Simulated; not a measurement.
Input (X2C-CCSD(T)/cc-pVTZ-DK):

Input:
```yaml
crystal:
  periodic: [false, false, false]
  atoms:
    - {symbol: C, position_ang: [-0.43645437, 0.17143429, 0.12164125]}
    - {symbol: N, position_ang: [0.67544959, -0.26530887, -0.18824998]}
    - {symbol: H, position_ang: [-1.41011651, -0.44169056, 0.22509177]}
    - {symbol: H, position_ang: [-0.69930434, 1.27024694, 0.36281065]}
basis:
  gaussian:
    orbitals: cc-pVTZ-DK
total_charge: -1
magnetization: {spin_polarized: false}
correlation: {method: ccsd_t, electrons: outside_noble_gas}
```

End of the output:

```
second order -10.29129699 eV of doubles, -0.00000000 eV of singles
coupled cluster: 0.18 GiB planned
cycle   1  -10.25251326 eV  change    3.9e-2 eV  update   8.5e-2
cycle   2  -10.57161206 eV  change   -3.2e-1 eV  update   2.7e-2
cycle   3  -10.64627928 eV  change   -7.5e-2 eV  update   1.6e-2
cycle   4  -10.63988511 eV  change    6.4e-3 eV  update   5.3e-3
cycle   5  -10.63885741 eV  change    1.0e-3 eV  update   3.0e-3
cycle   6  -10.63922652 eV  change   -3.7e-4 eV  update   9.7e-4
cycle   7  -10.63882494 eV  change    4.0e-4 eV  update   3.0e-4
cycle   8  -10.63879224 eV  change    3.3e-5 eV  update   1.2e-4
cycle   9  -10.63880295 eV  change   -1.1e-5 eV  update   3.0e-5
cycle  10  -10.63878877 eV  change    1.4e-5 eV  update   1.2e-5
perturbative correction -0.50837563 eV, -0.0186824599 hartree
Total energy: -2554.21344896 eV, -93.8656129411 hartree
Relativity: scalar
```
